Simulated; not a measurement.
The numbers below are computed, except where a source is named.
Species: As2+. Configuration: [Ar] 3d9 4s2 4p1 4d1 (not the ground configuration). Code: a radial shooting solver on a logarithmic mesh with Libxc functionals. Model: Dirac Kohn-Sham, exchange-only B88, spin-unpolarised, spherical densities, finite nucleus; open shells fill j = l - 1/2 first; Fermi nuclear charge, rms radius 4.0968 fm.

Normalised radial functions P(r) = r R(r) (large component), r in bohr:

r,3p1/2,3d5/2
0.002672,0.0047,0.0000
0.004083,0.0093,0.0000
0.006189,0.0187,0.0001
0.009457,0.0383,0.0004
0.01434,0.0767,0.0014
0.02191,0.1514,0.0045
0.03347,0.2823,0.0141
0.05074,0.4734,0.0411
0.07754,0.6825,0.1125
0.1175,0.7345,0.2703
0.1796,0.3627,0.5631
0.2723,-0.4773,0.9405
0.416,-1.2762,1.2135
0.6357,-1.2784,1.1265
0.9637,-0.6597,0.7267
1.473,-0.1580,0.2953
2.232,-0.0144,0.0657
3.411,-0.0003,0.0055
5.171,0.0000,0.0001
7.901,0.0000,0.0000

3p1/2: eigenvalue -172.77 eV, 1 radial node at r = 0.219 bohr, <r> = 0.603 bohr, 90 % of the charge inside 0.922 bohr. 3d5/2: eigenvalue -75.519 eV, 0 radial nodes, <r> = 0.650 bohr, 90 % of the charge inside 1.08 bohr.

The run behind this took 0.15 s of wall time on one thread (processor not recorded).
